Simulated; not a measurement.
C2H11NSi3 (`C=C[Si](N)([SiH3])[SiH3]`). Charge 0, multiplicity 1.

```xyz
17

C    -0.463   -2.622    0.111
C     0.395   -1.605    0.109
Si   -0.141    0.180   -0.016
N    -1.845    0.407   -0.124
Si    0.840    1.109   -1.932
Si    0.626    1.315    1.886
H    -0.140   -3.657    0.184
H    -1.535   -2.456    0.038
H     1.460   -1.826    0.184
H    -2.440    0.316    0.683
H    -2.346    0.229   -0.979
H     2.282    0.740   -1.999
H     0.734    2.594   -1.935
H     0.172    0.590   -3.160
H     0.523    2.790    1.718
H    -0.174    0.925    3.082
H     2.051    0.969    2.150
```

Task: Give the diagnostics of a CCSD(T)/def2-TZVPP run (frozen core). (Estimate.)

Result: The calculation gave: T1 = 0.0127, largest single amplitude 0.017, largest double 0.045, (T) share of the correlation energy 4.0 %, 9 CCSD cycles. The RHF solution is stable towards an unrestricted one. T1 lies under the customary mark of 0.02 for closed shells.
